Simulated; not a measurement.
Reactions of C2H3Cl2NSi, SMILES `C[Si](Cl)(Cl)C#N`.

Program: an electronic-structure code. Geometries: PBE0-D4/def2-TZVP. ΔE: electronic, gas phase. CCSD(T)/CBS is the MP2 limit (def2-TZVPP, def2-QZVPP) plus CCSD(T) − MP2 in def2-TZVPP, frozen cores. This one scheme is used for every species, atoms too. Functionals use def2-TZVPP. No spin–orbit coupling; open shells (•) take unrestricted orbitals. Spin–orbit coupling would lower the free atoms: a little for C, Cl, Si. def2 core potentials past Kr. For I outer-core shells are correlated without core-valence functions, so the limit isn't a true one: a few kJ/mol of doubt a bond, and 10 to 20 or more in all where bonds break to atoms. One conformer a species, not always the lowest.

| reaction | MP2/CBS(def2) (kJ/mol) | HF/CBS(def2) (kJ/mol) | ωB97M-V (kJ/mol) |
| --- | --- | --- | --- |
| `C[Si](Cl)(Cl)C#N` + HCl → `N#C[Si](Cl)(Cl)Cl` + CH₄ | -82 | -78 | -77 |
| `C[Si](Cl)(Cl)C#N` + H–F → `N#C[Si](F)(Cl)Cl` + CH₄ | -120 | -146 | -126 |
| `C[Si](Cl)(Cl)C#N` + HI → `C[Si](Cl)(Cl)I` + `C#N` | -63 | -41 | -48 |
| `C[Si](Cl)(Cl)C#N` + H₂O → `C[Si](O)(Cl)C#N` + HCl | -6 | -27 | -15 |
| `C[Si](Cl)(Cl)C#N` + H₂ → `C[SiH](Cl)Cl` + `C#N` | 23 | -8 | 14 |
| `C[Si](Cl)(Cl)C#N` → Cl• + `C[Si](Cl)C#N`• | 513 | 355 | 484 |
| `C[Si](Cl)(Cl)C#N` → 2 C• + 2 Cl• + 3 H• + N• + Si• | 3762 | 2609 | 3664 |
| `C[Si](Cl)(Cl)C#N` + HCl → `C[Si](Cl)(Cl)Cl` + `C#N` | -69 | -67 | -68 |
| `C[Si](Cl)(Cl)C#N` + `C=C=O` → `N#CC=C=O` + `C[SiH](Cl)Cl` | 52 | 45 | 51 |

**Question.** Give the CCSD(T)/CBS values in the same order. (An estimate is asked.)

**Answer.** The calculation gave: -76, -122, -54, -12, 14, 480, 3638, -66, 52 kJ/mol.

Largest T1 diagnostic: 0.018, for `C[Si](Cl)C#N`•.

Wall-clock times of runs on species here (2 to 10 atoms): PBE0-D4/def2-TZVPP single point (17 runs), 0.05 to 5.5 s each on 2 to 4 threads; PBE0-D4/def2-TZVP vibrational analysis (16 runs), 0.15 s to 2.2 min each on 2 to 4 threads, plus one NVIDIA H100 GPU for one of the runs. They ran on various AMD EPYC, Arm Neoverse and Intel Xeon processors (where recorded). Some hosts and some GPUs were shared, so the times are rough. The program was a development build.
